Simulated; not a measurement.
Someone proposes this structure and relaxes it. BHN (intended: SMILES [B]=N), every atom displaced at random, sigma 0.10 A.

```xyz
3

B      1.1919    -0.1217     0.0825
N     -0.2422    -0.0062    -0.0498
H     -0.9497     0.1279    -0.0327
```
Charge 0, spin multiplicity 2.

The numbers are results of Hartree-Fock/def2-TZVP, unrestricted as run, not measurements.

After 7 energy evaluations the energy has fallen by 5.01 eV and the intended bonds are there. The end point (C∞v): minimum.

Final geometry:
```xyz
3

B      1.1321    -0.1347     0.0579
N     -0.0802     0.0095    -0.0041
H     -1.0519     0.1252    -0.0538
```

At the end point <S²> = 0.83. Bonds are judged by distance (1.2 times the sum of covalent radii, 1.32 for bridging hydrogen, 1.5 where pieces are held stiffly; atoms across a flat four-ring of two O, N, S or halogen bridges, and doubly bridged s-block atoms, are not joined).
